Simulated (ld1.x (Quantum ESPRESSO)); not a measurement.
Wu–Cohen TM dataset for Ga, fully relativistic all-electron reference.

Input for ld1.x (Quantum ESPRESSO) 7.5:

```
&input
   title='Ga', zed=31., rel=2, dft='WC', iswitch=3,
   config='[Ar] 3d10 4s2 4p0.5', rel_dist='average',
   nld=5, rlderiv=1.85, eminld=-4.0, emaxld=5.0, deld=0.02
 /
 &inputp
   pseudotype=2, tm=.true., lloc=-1, rcloc=1.60,
   nlcc=.true., new_core_ps=.true.,
   file_pseudopw='Ga.UPF', file_wfcaegen='ae.wfc', file_wfcncgen='nc.wfc', file_beta='beta', file_chi='chi'
 /
3
4S  1  0   2.00   0.00  1.60  1.60  0.0
4P  2  1   0.50   0.00  1.70  1.70  0.0
3D  3  2  10.00   0.00  1.40  1.40  0.0
 &test
   configts(1)='3d10 4s2 4p0.5'
 /
```

Command:

```bash
ld1.x < Ga.in > Ga.out
```

The program printed (shortened: banner, matrices, multipoles, cross overlaps and the repeated all-electron block are left out):

```
Program LD1 v.7.5
     --------------------------- All-electron run ----------------------------

     Ga
     dirac relativistic calculation

     atomic number is 31.00
     dft =WC   lsd =0 sic =0 latt =0  beta=0.20 tr2=1.0E-14
     Exchange-correlation= WC
                           (   1   4  11   4   0   0   0)
     mesh =1205 r(mesh) = 101.09016 a.u. xmin = -7.00 dx = 0.01250
     1 Ry =  13.60569312 eV, c = 137.03599908

     n l j   nl                  e(Ry)          e(Ha)          e(eV)
     Spin orbit split results
     1 0 0.5 1S 1( 2.00)      -751.7738      -375.8869    -10228.4031
     2 0 0.5 2S 1( 2.00)       -92.9923       -46.4962     -1265.2247
     2 1 0.5 2P 1( 2.00)       -82.3858       -41.1929     -1120.9160
     2 1 1.5 2P 1( 4.00)       -80.3529       -40.1764     -1093.2566
     3 0 0.5 3S 1( 2.00)       -11.1481        -5.5741      -151.6782
     3 1 0.5 3P 1( 2.00)        -7.7198        -3.8599      -105.0335
     3 1 1.5 3P 1( 4.00)        -7.4528        -3.7264      -101.4000
     3 2 1.5 3D 1( 4.00)        -1.7124        -0.8562       -23.2984
     3 2 2.5 3D 1( 6.00)        -1.6784        -0.8392       -22.8360
     4 0 0.5 4S 1( 2.00)        -0.9184        -0.4592       -12.4959
     4 1 0.5 4P 1( 0.17)        -0.4201        -0.2100        -5.7154
     4 1 1.5 4P 1( 0.33)        -0.4092        -0.2046        -5.5680
     Averaged results
     1 0     1S 1( 2.00)      -751.7738      -375.8869    -10228.4031
     2 0     2S 1( 2.00)       -92.9923       -46.4962     -1265.2247
     2 1     2P 1( 6.00)       -81.0305       -40.5153     -1102.4764
     3 0     3S 1( 2.00)       -11.1481        -5.5741      -151.6782
     3 1     3P 1( 6.00)        -7.5418        -3.7709      -102.6112
     3 2     3D 1(10.00)        -1.6920        -0.8460       -23.0209
     4 0     4S 1( 2.00)        -0.9184        -0.4592       -12.4959
     4 1     4P 1( 0.50)        -0.4129        -0.2064        -5.6172

     final scf error:  5.8E-15 reached in  33 iterations

     Etot =   -3886.943110 Ry,   -1943.471555 Ha,  -52884.555147 eV

     Ekin =    3964.136010 Ry,    1982.068005 Ha,   53934.818044 eV
     Encl =   -9371.790050 Ry,   -4685.895025 Ha, -127509.699427 eV
     Eh   =    1670.661973 Ry,     835.330987 Ha,   22730.514121 eV
     Exc  =    -149.951044 Ry,     -74.975522 Ha,   -2040.187885 eV

     normalization and overlap integrals

     s(1S/1S) =  1.000000  <r> =   0.0486  <r2> =    0.0032  r(max) =   0.0319
     s(2S/2S) =  1.000000  <r> =   0.2177  <r2> =    0.0560  r(max) =   0.1833
     s(2P/2P) =  1.000000  <r> =   0.1883  <r2> =    0.0436  r(max) =   0.1446
     s(2P/2P) =  1.000000  <r> =   0.1918  <r2> =    0.0451  r(max) =   0.1482
     s(3S/3S) =  1.000000  <r> =   0.6520  <r2> =    0.4912  r(max) =   0.5647
     s(3P/3P) =  1.000000  <r> =   0.6720  <r2> =    0.5331  r(max) =   0.5647
     s(3P/3P) =  1.000000  <r> =   0.6829  <r2> =    0.5504  r(max) =   0.5718
     s(3D/3D) =  1.000000  <r> =   0.8062  <r2> =    0.8519  r(max) =   0.5305
     s(3D/3D) =  1.000000  <r> =   0.8126  <r2> =    0.8662  r(max) =   0.5371
     s(4S/4S) =  1.000000  <r> =   2.2699  <r2> =    5.9524  r(max) =   1.8748
     s(4P/4P) =  1.000000  <r> =   3.0227  <r2> =   10.8050  r(max) =   2.3774
     s(4P/4P) =  1.000000  <r> =   3.0726  <r2> =   11.1617  r(max) =   2.4073

     ------------------------ End of All-electron run ------------------------

     --------------------- Generating NC pseudopotential ---------------------

      Generating local potential from pseudized AE potential:
      Matching radius rcloc =   1.6000

      Local pseudo, rcloc= 1.594 Estimated cut-off energy=     9.50 Ry

      Computing core charge for nlcc:

       r > 0.31 : true rho core
      Core charge pseudized with two Bessel functions
      Integrated core pseudo-charge :  14.61

     Fully relativistic calculation: |psi|^2

     Wfc 4S LC norm =  0.99994574 SC norm =  0.00004937 missing  0.00000488

     Wfc 4P LC norm =  0.99996956 SC norm =  0.00002977 missing  0.00000067

     Wfc 4P LC norm =  0.99997047 SC norm =  0.00002229 missing  0.00000724

     Wfc 3D LC norm =  0.99965308 SC norm =  0.00034688 missing  0.00000004

     Wfc 3D LC norm =  0.99965686 SC norm =  0.00034187 missing  0.00000127

      Wfc   4S  rcut= 1.594  Using Troullier-Martins method

      Wfc   4P  rcut= 1.718  Using Troullier-Martins method

      Wfc   4P  rcut= 1.718  Using Troullier-Martins method

      Wfc   3D  rcut= 1.406  Using Troullier-Martins method

      Wfc   3D  rcut= 1.406  Using Troullier-Martins method

     ------------------- End of pseudopotential generation -------------------

     Computing logarithmic derivative in   1.84003
     Computing logarithmic derivative in   1.84003
     Computing the partial wave expansion
     R is outside the sphere for l=    0 j= 0.50
     R is outside the sphere for l=    1 j= 0.50
     R is outside the sphere for l=    1 j= 1.50
     R is outside the sphere for l=    2 j= 1.50
     R is outside the sphere for l=    2 j= 2.50

     ---------------------- Testing the pseudopotential ----------------------

     Ga
     dirac relativistic calculation

     atomic number is 31.00   valence charge is 13.00
     dft =WC   lsd =0 sic =0 latt =0  beta=0.20 tr2=1.0E-14
     mesh =1205 r(mesh) = 101.09016 xmin = -7.00 dx = 0.01250

     n l  j  nl             e AE (Ry)       e PS (Ry)    De AE-PS (Ry)
     3 2 1.5 3D   1( 4.00)       -1.71240       -1.71240       -0.00000
     3 2 2.5 3D   1( 6.00)       -1.67842       -1.67843        0.00001
     1 0 0.5 4S   1( 2.00)       -0.91843       -0.91843        0.00000
     2 1 0.5 4P   1( 0.17)       -0.42007       -0.42006       -0.00001
     2 1 1.5 4P   1( 0.33)       -0.40924       -0.40924       -0.00000

     eps = 9.6E-15  iter = 13

     Etot =   -3886.943110 Ry,   -1943.471555 Ha,  -52884.555147 eV
     Etotps =  -208.514572 Ry,    -104.257286 Ha,   -2836.985279 eV

     Ekin =     181.258234 Ry,      90.629117 Ha,    2466.143906 eV
     Encl =    -316.972665 Ry,    -158.486332 Ha,   -4312.632804 eV
     Ehrt =     133.237488 Ry,      66.618744 Ha,    1812.788372 eV
     Ecxc =     -87.317649 Ry,     -43.658825 Ha,   -1188.017138 eV
     (Ecc =     -59.574083 Ry,     -29.787042 Ha,    -810.546693 eV)
     Epseu=    -118.719980 Ry,     -59.359990 Ha,   -1615.267614 eV

     ---------------------- End of pseudopotential test ----------------------
```

Generation and configuration tests took about 2.2 s on one core of a shared server CPU.
